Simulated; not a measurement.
Consider the substitution at a C–C bond: `C/C(Cl)=C/CF` + `BNC` → `BN(C)CF` + `C=C(C)Cl`.

Gas-phase electronic energies from the program, PBE0-D4/def2-TZVP geometries. CCSD(T)/CBS adds triple-zeta CCSD(T) − MP2 to the extrapolated MP2 energy (def2 sets, frozen cores). DFT in def2-TZVPP. B3LYP here is the variant with VWN-RPA as its local correlation; programs differ in this. One conformer a species, not always the lowest.

`C/C(Cl)=C/CF`:

Z-matrix (Å, degrees):
```
C
C 1 1.486
H 1 1.093 2 110.4
H 1 1.091 2 110.3 3 120.6
H 1 1.093 2 110.8 3 -118.8
Cl 2 1.739 1 113.4 3 58.3
C 2 1.327 1 125.5 3 -122.3
C 7 1.483 2 127.2 1 -179.4
H 7 1.087 2 117.0 1 0.1
F 8 1.387 7 109.5 2 -133.3
H 8 1.096 7 111.0 2 108.8
H 8 1.091 7 111.8 2 -13.2
```

`BNC`:

Z-matrix (Å, degrees):
```
C
N 1 1.444
H 1 1.090 2 109.0
H 1 1.094 2 111.6 3 119.5
H 1 1.094 2 111.6 3 -119.5
B 2 1.383 1 126.9 3 0.1
H 2 1.008 1 113.9 3 -179.9
H 6 1.197 2 118.8 1 180.0
H 6 1.199 2 118.9 1 -0.0
```

`BN(C)CF`:

```xyz
12

B    -0.960   -0.303   -1.224
N    -0.139   -0.037   -0.132
C     0.366   -1.060    0.768
C     0.295    1.280    0.181
F     1.657    1.414   -0.038
H    -1.302   -1.429   -1.431
H    -1.310    0.610   -1.913
H     0.049   -0.858    1.796
H    -0.021   -2.030    0.463
H     1.457   -1.091    0.746
H     0.131    1.507    1.240
H    -0.222    1.997   -0.457
```

`C=C(C)Cl`:

```xyz
9

C     0.670    0.110    1.230
C     0.380    0.269   -0.051
C    -0.783   -0.313   -0.771
Cl    1.414    1.238   -1.059
H     1.539    0.568    1.683
H     0.023   -0.494    1.853
H    -1.403    0.478   -1.203
H    -0.448   -0.949   -1.594
H    -1.392   -0.907   -0.088
```

```csv
level,ΔE (kcal/mol),difference from CCSD(T)/CBS
PBE-D4,2.1,1.0
r2SCAN-D4,1.5,0.4
B3LYP-D4,1.5,0.4
ωB97X-V,1.0,-0.1
ωB97M-V,1.2,0.1
B2PLYP,1.3,0.2
PBE,2.2,1.1
MP2/def2-TZVPP,0.9,-0.2
SCS-MP2/def2-TZVPP,0.7,-0.4
HF/CBS(def2),0.7,-0.4
CCSD(T)/CBS,1.1,0
```

Largest T1 diagnostic among the species: 0.012.

CCSD(T)/CBS has its own doubt, a few kJ/mol and more with outer-core shells, so smaller differences from it don't rank the levels.

Wall-clock times of runs on species here (9 to 12 atoms): PBE-D4/def2-TZVPP single point (4 runs), 0.9 to 3.6 s each; B3LYP-D4/def2-TZVPP single point (4 runs), 1.1 to 7.5 s each; B97M-V/def2-TZVPP single point (3 runs), 2.5 to 10 s each; wB97X-V/def2-TZVPP single point (4 runs), 2.5 to 10 s each; PBE0-D4/def2-TZVP relaxation (4 runs), 4.7 to 51 s each; CCSD(T)/def2-TZVPP single point (4 runs), 10 s to 4.9 min each. They ran on 4 threads of Arm Neoverse V2 or Intel Xeon Platinum 8259CL. The hosts were shared, so the times are rough. The program was a development build.
